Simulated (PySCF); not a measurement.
C2H5Si (SMILES [CH2][Si]C), doublet, geometry from GFN2-xTB; B3LYP/6-31G, IEF-PCM(water) run with PySCF.

This input is right and runs as meant.

PySCF was given this input:
```python
from pyscf import gto, scf, dft, solvent

mol = gto.Mole()
mol.atom = '''
    C     1.61973406    0.05669925   -0.23551920
    Si    0.02729281   -0.30935586    0.47626921
    C    -1.50267767    0.33085748   -0.47535454
    H     2.49646720   -0.47091200    0.11286999
    H     1.83954397    1.08876576   -0.48602813
    H    -1.25780068    1.26218446   -0.98191329
    H    -1.81272420   -0.38958278   -1.22854933
    H    -2.34992405    0.51518621    0.18109434
'''
mol.basis = '6-31g'
mol.spin = 1
mol.verbose = 4
mol.build()

mf = dft.UKS(mol)
mf.xc = 'b3lyp'
mf = mf.PCM()
mf.with_solvent.method = 'IEF-PCM'
mf.with_solvent.eps = 78.3553
mf.kernel()
```

It converges to -368.58320 Eh.

Edit:
```diff
 mf.with_solvent.method = 'IEF-PCM'
-mf.with_solvent.eps = 78.3553
+mf.with_solvent.eps = 1.78
 mf.kernel()
```

Problem. What does the program do after this edit?

Solution. The optical dielectric constant of water was typed for the static one. The run ends without an error, but with the wrong result: -368.58111 Eh against -368.58320 Eh for the correct input (1.31 kcal/mol).

Edit:
```diff
 mf = mf.PCM()
-mf.with_solvent.method = 'IEF-PCM'
+mf.with_solvent.method = 'IEFPCM-SMD'
 mf.with_solvent.eps = 78.3553
```

Problem. What happens when this is run?

Solution. The model's name is misspelt. The program stops before any SCF cycle: `RuntimeError: Unknown implicit solvent model: IEFPCM-SMD`.
